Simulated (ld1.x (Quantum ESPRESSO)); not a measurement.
**Pseudopotential generation for caesium (Cs): PAW, PBE, scalar-relativistic.**

ld1.x (Quantum ESPRESSO) 7.5 input, shortened:

```
&input
   title='Cs', zed=55., rel=1, dft='PBE', iswitch=3,
   config='[Xe] 5d0 6s1 6p0'
 /
 &inputp
   pseudotype=3, lpaw=.true., tm=.true., lloc=-1, rcloc=3.25,
   nlcc=.true., new_core_ps=.true., rcore=2.85,
   which_augfun='BESSEL', rmatch_augfun=2.60
 /
6
5S  1  0   2.00   0.00  2.85  3.40  0.0
6S  2  0   1.00   0.00  2.85  3.40  0.0
5P  2  1   6.00   0.00  3.30  4.05  0.0
6P  3  1   0.00   0.00  3.30  4.05  0.0
5D  3  2   0.00   0.00  3.50  4.70  0.0
5D  3  2   0.00   1.50  3.50  4.70  0.0
 &test
   configts(1)='5s2 5p6 5d0 6s1 6p0'
 /
```

All-electron outer shells of the reference configuration (PBE, scalar-relativistic, ld1.x):

```json
{"shell": "4p", "level (eV)": "-160.81", "outermost node (bohr)": "0.36", "outermost maximum (bohr)": "0.67"}
{"shell": "4d", "level (eV)": "-74.25", "outermost node (bohr)": "0.33", "outermost maximum (bohr)": "0.72"}
{"shell": "5s", "level (eV)": "-26.73", "outermost node (bohr)": "0.82", "outermost maximum (bohr)": "1.54"}
{"shell": "5p", "level (eV)": "-13.52", "outermost node (bohr)": "0.89", "outermost maximum (bohr)": "1.79"}
{"shell": "6s", "level (eV)": "-2.09", "outermost node (bohr)": "2.11", "outermost maximum (bohr)": "4.80"}
{"shell": "6p", "level (eV)": "-0.74", "outermost node (bohr)": "2.61", "outermost maximum (bohr)": "6.72"}
{"shell": "5d", "level (eV)": "-0.38", "outermost node (bohr)": "1.06", "outermost maximum (bohr)": "3.51"}
```

What the tests gave:

* Configuration tests: test run stopped at test 4 of 7 (negative rho)
* Lowest eigenvalue of the overlap operator: -8.86 (p channel); it is negative, so in a basis up to 400 Ry S is not positive definite and the file is unfit for use

The ghost test of this file was not conclusive. Its overlap operator is not positive definite in a basis up to 400 Ry (lowest eigenvalue s -0.02, p -8.86), so the file is unfit for use: the generalised eigenproblem breaks down once the basis is large enough, and its test numbers describe a broken file.

Generation and tests took about 1.9 s on one core of a shared server CPU.
